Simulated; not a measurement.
The hafnium ion Hf2+, 70 electrons, occupied as [Kr] 4d10 4f14 5s2 5p4 5d2 6s2 (not the ground configuration). Calculated with a radial shooting solver on a logarithmic mesh with Libxc functionals: Dirac Kohn-Sham, PBEsol, spin-unpolarised, spherical densities, finite nucleus; open shells are shared between the two j in proportion to 2j + 1; Fermi nuclear charge, rms radius 5.347 fm.

Normalised radial functions P(r) = r R(r) (large component), r in bohr:

r           5p3/2
0.002034   0.0036
0.003235   0.0084
0.005104   0.0188
0.008117   0.0413
0.01281    0.0834
0.02021    0.1512
0.03214    0.2277
0.0507     0.2296
0.08064    0.0292
0.1272    -0.2939
0.2023    -0.2229
0.3192     0.3796
0.5077     0.3411
0.8011    -0.6120
1.274     -0.9919
2.01      -0.4822
3.197     -0.0770
5.044     -0.0028
8.022     0.0000

5p3/2: eigenvalue -57.918 eV, 3 radial nodes at r = 0.0841, 0.243, 0.608 bohr, <r> = 1.33 bohr, 90 % of the charge inside 1.93 bohr.

Run time: the run behind this took 0.19 s of wall time on one thread of AMD EPYC 7R43. The host was shared, so the time is rough.
